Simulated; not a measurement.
Numerical settings for the polonium ion Po+, [Hg] 6p3. Calculated with a radial shooting solver on a logarithmic mesh with Libxc functionals: Dirac Kohn-Sham, PBE, spin-unpolarised, spherical densities, finite nucleus; open shells are shared between the two j in proportion to 2j + 1; Fermi nuclear charge, rms radius 5.5628 fm. The defaults (mesh step 0.008 in ln r, mesh end at 40 bohr or more with all orbitals vanishing there, Anderson mixing 0.5 over 9 steps, residual threshold near 1e-9 with the energy settled to 1e-9 hartree or 1e-11 of itself, here a cap of 75 iterations) give E = -22240.028 hartree and 6p3/2 at -12.216 eV in 14 iterations. Run on one thread of a shared host, so times are rough (Arm Neoverse V1): 0.18 s of CPU time, 0.18 s wall, 14 iterations on 2360 mesh points. Changes against that run (0 stands for a change within the tolerance of the run):

\begin{tabular}{lrrrrr}
setting & iterations & converged & E (mhartree) & e(6p3/2) (meV) & CPU (s) \\ \hline
mesh step in ln r 0.03 & 14 & yes & +0.0126 & 0 & 0.06 \\
mesh step in ln r 0.12 & 4 & no & diverged & - & 0.01 \\
mesh step in ln r 0.05 & 14 & yes & +0.243 & -0.00773 & 0.04 \\
residual threshold 0.1 & 8 & yes & 0 & +2.5 & 0.13 \\
residual threshold 0.001 & 8 & yes & 0 & +2.5 & 0.13 \\
mixing 2.5 & 17 & yes & 0 & 0 & 0.21 \\
linear mixing, mixing 0.05 & 75 & no & +0.152 & -89.8 & 0.8 \\
linear mixing, mixing 0.8 & 75 & no & 0 & 0 & 0.75 \\
mixing history 2 & 19 & yes & 0 & 0 & 0.21 \\
iteration cap 8 & 8 & no & 0 & +0.81 & 0.11 \\
\end{tabular}

No run marked as converged misses the energy by more than 1 mhartree. A mesh that ends early acts as a hard wall.
